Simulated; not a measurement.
Born–Oppenheimer molecular dynamics of H$_{9}$NOSi$_{2}$ (13 atoms, charge 0, multiplicity 1). It starts at the highest image of a converged band. Of that band: Beside the main top the profile has a ripple of under 15 meV (maxima at images 2, 5), which may be a very shallow well or noise. A structure lower than the last end lies on the path between it and the top, so the climb from that side starts below the end, which may itself be a saddle point or a shallow side well. Neighbouring images differ by up to 2.6 eV, so the band resolves the path poorly. A vibrational analysis at the climbing image gives one clearly imaginary mode, 579i cm⁻¹: a first-order saddle point.

Method: UKS B3LYP-D4/6-31G*.

```
ensemble                      : NVE (velocity Verlet)
time step                     : 0.5 fs
steps asked                   : 196
starting velocities drawn for : 300 K
seed                          : 5488
```

First frame:

```xyz
13
Properties=species:S:1:pos:R:3
Si -0.576 0.631 0.154
Si 0.341 -2.120 0.224
H -1.912 0.271 -0.362
H -0.378 0.264 1.579
N -0.176 2.321 0.243
H 0.578 -0.570 -1.183
O 0.411 0.455 -1.467
H 1.377 -2.153 1.311
H -0.943 -2.466 0.923
H 0.639 -3.321 -0.632
H -0.337 2.961 -0.526
H -0.284 2.789 1.134
H 1.260 0.938 -1.397
```

Task: How far do the bonds stretch over the last three quarters of this one trajectory? (Pairs bonded in most of those frames.)

Result: 
```
   bond  mean (Å)  spread (Å)  shortest  longest
Si1–Si2     2.578       0.338      2.10     3.00
 Si1–H3     1.497       0.043      1.42     1.56
 Si1–H4     1.501       0.020      1.47     1.53
 Si1–N5     1.754       0.019      1.72     1.78
 Si2–H8     1.497       0.013      1.48     1.52
 Si2–H9     1.497       0.011      1.48     1.52
Si2–H10     1.512       0.061      1.41     1.60
 N5–H11     1.013       0.006      1.00     1.03
 N5–H12     1.014       0.008      1.00     1.03
  H6–O7     0.978       0.025      0.93     1.02
 O7–H13     0.974       0.027      0.93     1.03
```

Mean temperature of the second half: 913 K. The conserved energy stayed within 0.23 meV per atom of its start (net change 0.08 meV per atom), so the integration is sound. The kinetic energy rose, since the run started high on the potential surface and went downhill. It ends in pieces (H2O + H7NSi2), so much of that is their flight and rotation, not heat. A run of 0.098 ps of so small a system gives no equilibrium averages. The orbitals were unrestricted but ended closed-shell.

The run took 12 min on 2 threads of Arm Neoverse V1 (shared host), peak memory 0.25 GiB.
